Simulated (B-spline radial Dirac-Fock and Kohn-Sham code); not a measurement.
Model: relaxed Dirac-Fock hole states (ΔSCF) with Breit and QED corrections and a finite nucleus. Program: a radial atomic solver. Correlation and solid-state effects are left out.

**Question.** An atom or ion in its tabulated ground configuration has these computed binding energies (the last is its least bound level). Which is it?

```
level  binding energy (eV)
    K              45298.8
   L1               7549.8
   M3               1478.0
   M5               1146.3
   O1                137.2
 O2,3                113.2
 N6,7                109.3
```

**Answer.** Pm⁷⁺: Z = 61 with 54 electrons, [Kr] 4d10 4f3 5s2 5p3. The hydrogen-like estimate √(E/Ry) = 57.7 for the K level lies 3.3 below Z (screening lowers it, relativity raises it); the outermost level, at 109.3 eV, fixes the charge.

**Question.** Identify the element and charge state from the binding energies below (tabulated ground configuration; the least bound level is included).

```
level  binding energy (eV)
    K              92341.6
   L1              20080.5
   L3              17254.3
   M1               7606.1
   M2               7339.6
   M3               6788.9
 M4,5               6371.1
```

**Answer.** Pb⁶⁰⁺: Z = 82 with 22 electrons, [Ar] 3d4. The hydrogen-like estimate √(E/Ry) = 82.4 for the K level lies 0.4 above Z (screening lowers it, relativity raises it); the outermost level, at 6371.1 eV, fixes the charge.

**Question.** An atom or ion in its tabulated ground configuration has these computed binding energies (the last is its least bound level). Which is it?

```tsv
level	binding energy (eV)
K	9098.0
L1	2011.3
L2,3	1951.3
```

**Answer.** Co²²⁺: Z = 27 with 5 electrons, [He] 2s2 2p1. The hydrogen-like estimate √(E/Ry) = 25.9 for the K level lies 1.1 below Z; the outermost level, at 1951.3 eV, fixes the charge.

**Question.** An atom or ion in its tabulated ground configuration has these computed binding energies (the last is its least bound level). Which is it?

```
level  binding energy (eV)
   1s             116296.1
   2s              24741.1
2p1/2              23955.3
3p1/2               8450.5
3p3/2               7577.6
3d5/2               6878.5
   4p               3961.7
```

**Answer.** Pa⁶⁰⁺: Z = 91 with 31 electrons, [Ar] 3d10 4s2 4p1. The hydrogen-like estimate √(E/Ry) = 92.5 for the K level lies 1.5 above Z (screening lowers it, relativity raises it); the outermost level, at 3961.7 eV, fixes the charge.
